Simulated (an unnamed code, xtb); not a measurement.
One start, two levels: C2H10OSi2 (intended: SMILES OC[SiH2]C[SiH3]), positions of O1 and C4 exchanged.

```xyz
15

O     -0.3592     1.3488    -0.3552
C     -0.1825    -1.4113     0.9843
Si     0.5879     0.2918     0.8613
C      0.4902    -2.1750     1.9456
Si    -0.1593     0.6768    -2.0870
H      0.1765    -1.8547     2.8315
H     -0.0950    -1.9145     0.0000
H     -1.2618    -1.3181     1.2385
H      0.5400     0.9318     2.1840
H      1.9896     0.1729     0.4330
H     -1.4341     1.3559    -0.0816
H      0.0356     2.3848    -0.3206
H      1.2691     0.6210    -2.4318
H     -0.7410    -0.6709    -2.1687
H     -0.8558     1.5606    -3.0331
```
Charge 0, spin multiplicity 1.

With GFN2-xTB in xtb 6.7.1 the first stationary point (minimum of the loosely bound pieces) lies 932.7 kJ/mol below the start; it ends as a complex of C2H6OSi + H4Si (closest contact H11···H15 2.7 Å), SMILES C=C[SiH2]O.[SiH4]; point group C1.

Question: What does PBE0/def2-TZVP, restricted as run in the unnamed code give from the same start?

Answer: A different structure: the first stationary point (minimum of the loosely bound pieces) lies 818.3 kJ/mol below the start; it ends as a complex of C2H8Si2 + H2O (closest contact C2···H12 2.6 Å), SMILES C=C[SiH2][SiH3].O; point group C1.
Bonds (Å): O1–H11 0.960, O1–H12 0.963, C2–C4 1.332, C2–H7 1.087, C2–H8 1.087, Si3–C4 1.875, Si3–Si5 2.349, Si3–H9 1.492, Si3–H10 1.492, C4–H6 1.091, Si5–H13 1.485, Si5–H14 1.491, Si5–H15 1.486; angles (°): H11–O1–H12 105.3, C4–C2–H7 121.9, C4–C2–H8 122.0, H7–C2–H8 116.1, C4–Si3–Si5 114.2, C4–Si3–H9 108.3, C4–Si3–H10 107.4, Si5–Si3–H9 110.3, Si5–Si3–H10 110.5, H9–Si3–H10 105.9, C2–C4–Si3 125.9, C2–C4–H6 117.5, Si3–C4–H6 116.5, Si3–Si5–H13 110.4 (the first ones only); closest contact between the pieces: C2···H12 2.56. Distances between the pieces and their soft modes are only loosely converged.
PBE0: Another start of this set ends 73.1 kJ/mol lower at this level (the intended structure, SMILES OC[SiH2]C[SiH3]; C1). Bonds are judged by distance (1.2 times the sum of covalent radii, 1.32 for bridging hydrogen, 1.5 where pieces are held stiffly; atoms across a flat four-ring of two O, N, S or halogen bridges, and doubly bridged s-block atoms, are not joined).
